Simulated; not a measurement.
Program: an electronic-structure code.

input.yaml

```yaml
crystal:
  periodic: [false, false, false]
  atoms:
    - { symbol: C, position_ang: [-1.089355, 0.924736, -0.106393] }
    - { symbol: C, position_ang: [-0.036229, -0.081988, 0.166042] }
    - { symbol: "N", position_ang: [-0.097689, -0.769145, 1.264373] }
    - { symbol: Al, position_ang: [1.536002, -0.440057, -1.141491] }
    - { symbol: H, position_ang: [-1.569625, 0.692242, -1.074478] }
    - { symbol: H, position_ang: [-1.859073, 1.003206, 0.677506] }
    - { symbol: H, position_ang: [-0.615032, 1.911402, -0.259356] }
    - { symbol: H, position_ang: [0.602615, -1.476386, 1.501456] }
    - { symbol: H, position_ang: [-0.848479, -0.643198, 1.952971] }
    - { symbol: H, position_ang: [1.518484, 0.442966, -2.431277] }
    - { symbol: H, position_ang: [2.458392, -1.563779, -0.549353] }
total_charge: 1
basis:
  gaussian: { orbitals: def2-SVP }
hamiltonian:
  xc: b3lyp
  dispersion: d4
neb:
  order_check: false
  images: 1
  f_tol: 0.05
  max_iterations: 8
  climbing: false
  final_atoms:
    - { symbol: C, position_ang: [-1.09117435, 0.92619282, -0.10569861] }
    - { symbol: C, position_ang: [-0.0375147, -0.08073329, 0.16482471] }
    - { symbol: "N", position_ang: [-0.09657019, -0.76938529, 1.26230311] }
    - { symbol: Al, position_ang: [1.53598991, -0.44039908, -1.14049136] }
    - { symbol: H, position_ang: [-1.57428531, 0.69389732, -1.07232573] }
    - { symbol: H, position_ang: [-1.85855896, 1.00380591, 0.68060278] }
    - { symbol: H, position_ang: [-0.61836386, 1.91326041, -0.25997766] }
    - { symbol: H, position_ang: [-0.84580565, -0.64671476, 1.95304662] }
    - { symbol: H, position_ang: [0.60572516, -1.47595783, 1.49498762] }
    - { symbol: H, position_ang: [1.52310947, 0.43948004, -2.43225589] }
    - { symbol: H, position_ang: [2.45745947, -1.56344725, -0.54501559] }
  initial_path: idpp
  optimiser: cg
```

Launched with:

```bash
$ dft run input.yaml --threads 2 --pin off --max-ram 3072MiB --backend cpu --events-out ev --progress --plain --runs-dir out
```

Problem. What does the program answer?

Solution. The input was rejected before any iteration.

```
Error: YAML parse error: error: line 40 column 14: unknown variant `cg`, expected one of quadratic_models, fire, lbfgs
  --> <input>:40:14
   |
38 |     - { symbol: H, position_ang: [2.45745947, -1.56344725, -0.54501559] }
39 |   initial_path: idpp
40 |   optimiser: cg
   |              ^ unknown variant `cg`, expected one of quadratic_models, fire, lbfgs
```

The B3LYP-D4/def2-SVP path search behind this (11 atoms in its input) lasted 0.03 s of wall time on 2 threads of Arm Neoverse N1. The host was shared, and the program was a development build.
